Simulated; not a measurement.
`N[Si]1(O)CO1` + H–F → `O[Si]1(F)CO1` + NH₃ at 500 K and 1 bar (ligand exchange at the Si–N bond).

Computed with an electronic-structure code on PBE0-D4/def2-TZVP structures; ΔE is electronic, products minus reactants. CBS: MP2 limit from def2 TZ/QZ plus the TZ coupled-cluster correction, frozen cores. This one scheme is used for every species. One conformer a species, not always the lowest.

```csv
species,CCSD(T)/CBS energy (Eh),H − E (kJ/mol),S (J/(mol·K))
`N[Si]1(O)CO1`,-535.26988,233.8,397.8
H–F,-100.39570,39.4,188.7
`O[Si]1(F)CO1`,-579.18241,166.0,365.4
NH₃,-56.50880,108.2,211.8
```

H − E and S are ideal-gas, rigid-rotor, harmonic terms from PBE0-D4/def2-TZVP, for one conformer and one mirror image of each species. 1 Eh = 2625.50 kJ/mol, R = 8.31446 J/(mol·K).

**Question.** By hand: ΔE, ΔH, ΔS and ΔG.

**Answer.** ΔE = (-579.18241) + (-56.50880) − (-535.26988) − (-100.39570) = -0.02563 Eh = -67.3 kJ/mol. Δ(H − E) = 166.0 + 108.2 − 233.8 − 39.4 = 1.0, so ΔH = -66.3 kJ/mol. ΔS = 365.4 + 211.8 − 397.8 − 188.7 = -9.3 J/(mol·K). ΔG = -66.3 − 500 × (-9.3)/1000 = -61.6 kJ/mol.

**Question.** By hand: the equilibrium constant, and the temperature at which ΔG would vanish if ΔH and ΔS stayed fixed.

**Answer.** log₁₀ K = −ΔG/(RT ln 10) = 6.4. ΔG = 0 at ΔH/ΔS = 7129 K, far beyond where these terms or the molecules hold.

The number of gas molecules stays the same, so ΔS is small and ΔH decides. A doubt of 5 kJ/mol in ΔE shifts log₁₀ K by 0.5 here. Other conformers and mirror images would add mixing entropy, several J/(mol·K) or more a flexible species. These are equilibria of isolated gas molecules and say nothing of rates. Largest T1 diagnostic: 0.013 (customary marks: 0.02 for closed shells, 0.045 for open ones).

Wall-clock times of runs on species here (2 to 10 atoms): PBE0-D4/def2-TZVP relaxation (4 runs), 0.76 to 56 s each; PBE0-D4/def2-TZVP vibrational analysis (4 runs), 1.2 s to 2.4 min each. They ran on 2 to 4 threads of various AMD EPYC, Arm Neoverse and Intel Xeon processors (where recorded). Some hosts were shared, so the times are rough. The program was a development build.
